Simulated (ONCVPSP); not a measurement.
## Fr (Z = 87): variants of one ONCV potential

Base potential:

francium (Fr), optimised norm-conserving Vanderbilt (ONCV), made with ONCVPSP 4.0.1 (PBE, fully relativistic). Core [Xe] 4f14 5d10, reference 6s2 6p6 7s0.75 (charge +0.25). Waves: 6s+7s: rc 2.70 bohr, ncon 3, nbas 7, qcut 5.3 1/bohr, 2 projectors; 6p: rc 3.60 bohr, ncon 4, nbas 9, qcut 3.5 1/bohr, 2 projectors, debl 3.9 Ha; d scattering state at 0.34 Ha: rc 3.05 bohr, ncon 5, nbas 8, qcut 3.7 1/bohr, 3 projectors, debl 0.6 Ha. Local part: polynomial inside 2.30 bohr (lpopt 5, dvloc0 4 Ha). Core correction: Teter function, fcfact 1.75, rcfact 1.65.

Open shells are filled in proportion to 2j + 1.

In the d channel the program set the typed energies aside and used 0.050, 0.650, 1.250 Ha (j = l + 1/2; the other j can differ).

Cutoffs, loose and tight: the cutoffs (Ha) at which the residual kinetic energy of the hardest occupied pseudo-wave falls to 1 and 0.1 mHa per electron. They do not see the model core or the augmentation charge, which bear on the density cutoff. Test errors are all-electron minus pseudo excitation energies from the reference, over the configurations 6s2 6p6 7s1; 6s2 6p6 7s0; 6s2 6p6 7s0.5; 6s2 6p6 6d0.5 7s0.5. A dash means not determined; rows that change the core or the reference have their own tests.

A true bound ghost makes a file unfit for plane-wave use even where its test errors are small: the radial tests pick states by their node count and pass the ghost by.

```tsv
change	outcome	cutoff, loose	cutoff, tight	bound ghosts	GHOST(+) flags above zero	largest test error (meV)
base	generated, projector energies reset by the program	8.3 Ha	10 Ha	d5/2, d3/2	s, d3/2	-2.4
core correction polynomial model core, fcfact 0.45	generated, projector energies reset by the program	8.3 Ha	10 Ha	d5/2, d3/2	s, d3/2	-0.6
s: ncon 4, nbas 8	generated, projector energies reset by the program	8.2 Ha	10 Ha	s, d5/2, d3/2	d3/2	-2.4
d: rc 2.2; local potential polynomial inside 2.20 bohr (lpopt 5, dvloc0 4 Ha)	generated	8.3 Ha	10 Ha	d5/2, d3/2	d5/2, d3/2	-2.2
core correction Teter function, fcfact 4.1, rcfact 1.65	generated, projector energies reset by the program	8.3 Ha	10 Ha	d5/2, d3/2	s, d3/2	-5.4
s: rc 2.68	generated, projector energies reset by the program	8.4 Ha	10 Ha	s, d5/2, d3/2	d3/2	-2.4
local potential polynomial inside 2.15 bohr (lpopt 5, dvloc0 0 Ha)	generated, projector energies reset by the program	8.3 Ha	10 Ha	d5/2	s, p3/2, d5/2, d3/2	-2.0
s: qcut 3.9; p: qcut 2.6; d: qcut 2.7	generated, projector energies reset by the program	5.2 Ha	12 Ha	d5/2, d3/2	p3/2, d5/2, p1/2, d3/2	-6.6
p: nbas 7	generated, projector energies reset by the program	8.3 Ha	10 Ha	d5/2, d3/2	s, d3/2	-2.2
functional PBEsol; d: rc 2.7, qcut 4.2	generated, projector energies reset by the program	8.3 Ha	10 Ha	d5/2, d3/2	s, d5/2, d3/2	-1.8
```

**Question.** What comes out with this change to the base: s: qcut 5.7?

**Answer.** outcome: generated, projector energies reset by the program; cutoff, loose: 9.3 Ha; cutoff, tight: 11 Ha; bound ghosts: s, d5/2, d3/2; GHOST(+) flags above zero: d3/2; largest test error (meV): -2.4.

**Question.** What comes out with this change to the base: reference 6s2 6p6 7s1?

**Answer.** outcome: generated; cutoff, loose: 8.3 Ha; cutoff, tight: 10 Ha; bound ghosts: d5/2, d3/2; GHOST(+) flags above zero: s, d5/2, d3/2; largest test error (meV): -35.

Run times: 12 timed runs behind this needed 10 to 11 s of wall time each (median 11 s), on one thread (processor not recorded).
